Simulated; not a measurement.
Total energies of C₁₀HCo₃O₉ (relaxed from a model of Co3(CO)9(mu3-CH), whose bonding it doesn't keep) from the program at PBE0-D4/def2-TZVP, gas phase (1 Eh = 27.2114 eV = 2625.5 kJ/mol). The reference geometry is relaxed at PBE-D4/def2-SVP.

```xyz
23

C    -0.161   -1.065   -0.661
H    -0.303   -1.995   -1.238
Co    1.237    0.226   -0.671
C     2.161   -0.629   -1.908
O     2.767   -1.190   -2.718
C     2.223    1.685   -0.284
O     2.868    2.613   -0.052
C     0.061    1.294   -1.809
O     0.099    2.008   -2.735
Co   -1.211    0.518   -0.544
C    -1.908   -0.230    1.120
O    -2.905   -0.316    1.729
C    -2.431   -0.074   -1.674
O    -3.230   -0.461   -2.414
C    -1.776    2.162   -0.069
O    -2.153    3.214    0.226
Co   -0.028   -0.751    1.212
C    -0.208   -2.458    1.620
O    -0.327   -3.577    1.887
C     1.904   -0.678    0.928
O     2.908   -0.997    1.438
C     0.150    0.089    2.796
O     0.262    0.609    3.821
```

```json
{"state": "charge 0 singlet", "geometry": "reference", "energy (Eh)": "-5205.78251"}
{"state": "charge 1 doublet", "geometry": "reference", "energy (Eh)": "-5205.48056"}
{"state": "charge 1 doublet", "geometry": "relaxed at PBE-D4/def2-SVP", "energy (Eh)": "-5205.50209"}
{"state": "charge -1 doublet", "geometry": "reference", "energy (Eh)": "-5205.84806"}
{"state": "free C atom (triplet)", "geometry": "–", "energy (Eh)": "-37.80537"}
{"state": "free H atom (doublet)", "geometry": "–", "energy (Eh)": "-0.50104"}
{"state": "free Co atom (quartet)", "geometry": "–", "energy (Eh)": "-1382.49072"}
{"state": "free O atom (triplet)", "geometry": "–", "energy (Eh)": "-75.01860"}
```

Single mean-field runs in def2-TZVP are fitted with def2-universal-jkfit.

Q: Work out the vertical ionisation energy to the doublet.

A: E(charge 1 doublet) − E(charge 0 singlet) = -5205.48056 − (-5205.78251) = 0.30195 Eh = 8.22 eV. For comparison, −ε of the highest occupied level is 7.29 eV at this level, 0.93 eV less.

Q: Work out the vertical electron affinity, to the doublet.

A: E(charge 0 singlet) − E(charge -1 doublet) = -5205.78251 − (-5205.84806) = 0.06555 Eh = 1.78 eV. The basis lacks diffuse functions, which makes affinities too small.

Q: Give the fundamental gap IE − EA, the Mulliken electronegativity (IE + EA)/2 and the hardness (IE − EA)/2.

A: From the values in Eh: IE − EA = 0.30195 − 0.06555 = 0.23640 Eh = 6.43 eV; (IE + EA)/2 = 5.00 eV; (IE − EA)/2 = 3.22 eV. The HOMO–LUMO gap of the same run is 4.23 eV, 2.20 eV smaller than the fundamental gap.

Q: How much does the charge 1 doublet relax, and what is the adiabatic ionisation energy?

A: Relaxation: -5205.48056 − (-5205.50209) = 0.02153 Eh = 0.59 eV. Adiabatic ionisation energy: 0.28042 Eh = 7.63 eV, without zero-point energy. 

Q: What is the binding energy per atom against free atoms?

A: Atoms: 10 × (-37.80537) + 1 × (-0.50104) + 3 × (-1382.49072) + 9 × (-75.01860) = -5201.19430 Eh. Binding: -5201.19430 − (-5205.78251) = 4.58821 Eh = 124.85 eV, or 5.43 eV for each of 23 atoms (no zero-point energy, no counterpoise term).

The restricted singlet is unstable towards broken spin symmetry in Hartree–Fock (as tested in another run); at PBE0-D4/def2-TZVP this wasn't settled.

Cost: 4 timed runs behind this (PBE0-D4/def2-TZVP single point; inputs of 23 atoms) took 4.7 to 26 s of wall time each, on one NVIDIA H100 GPU, with 2 threads of AMD EPYC 7R13. Launch command: `dft run in.yaml --threads 2 --pin off --events-out ev --progress --plain --max-ram 32768MiB --backend cuda --devices 0, --max-vram 18GiB`. The hosts and some GPUs were shared, so the times are rough. The program was a development build.
